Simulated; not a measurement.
Reactions of CH5FO2Si (`CO[SiH](O)F`).

Isolated molecules relaxed with PBE0-D4/def2-TZVP; ΔE leaves out vibrations. CBS: MP2 limit from def2 TZ/QZ plus the TZ coupled-cluster correction, frozen cores. This one scheme is used for every species, atoms too. DFT in def2-TZVPP. B3LYP here is the variant with VWN-RPA as its local correlation; programs differ in this. Open shells (•) are unrestricted, without spin–orbit coupling. Spin–orbit coupling would lower the free atoms: a little for Cl, F. For Se outer-core shells are correlated without core-valence functions, so the limit isn't a true one: a few kJ/mol of doubt a bond, and 10 to 20 or more in all where bonds break to atoms. Scalar relativity is left out up to krypton. One conformer a species, not always the lowest.

| reaction | HF/CBS(def2) (kJ/mol) | B3LYP-D4 (kJ/mol) | CCSD(T)/CBS(def2) (kJ/mol) |
| --- | --- | --- | --- |
| `CO[SiH](O)F` + Cl• → `CO[Si](O)F`• + HCl | 30 | -15 | -13 |
| `CO[SiH](O)F` + `C[SeH]` → `CO[SiH](F)[Se]C` + H₂O | 85 | 58 | 53 |
| `CO[SiH](O)F` + H₂ → `CO[SiH2]F` + H₂O | 97 | 102 | 100 |
| `CO[SiH](O)F` + H₂S → `O[SiH](F)S` + CH₃OH | 74 | 58 | 56 |
| `CO[SiH](O)F` + F• → `CO[Si](O)F`• + H–F | -53 | -154 | -159 |
| `CO[SiH](O)F` + `C[SiH](O)O` → `C[Si@H](O)O[Si@@H](O)F` + CH₃OH | -21 | -24 | -24 |
| `CO[SiH](O)F` + `[SiH3]Cl` → `O[SiH](F)[SiH2]Cl` + CH₃OH | 164 | 132 | 136 |

Largest T1 diagnostic: 0.014, for `CO[Si](O)F`•.

Wall-clock times of runs on species here (2 to 14 atoms): PBE0-D4/def2-TZVPP single point (16 runs), 0.05 to 10 s each on 2 to 4 threads, plus one NVIDIA H100 GPU for 2 of the runs; PBE0-D4/def2-TZVP vibrational analysis (14 runs), 0.15 s to 2.1 min each on 2 to 4 threads. They ran on AMD EPYC 7R13 or Arm Neoverse V2 (where recorded). Some hosts and some GPUs were shared, so the times are rough. The program was a development build.
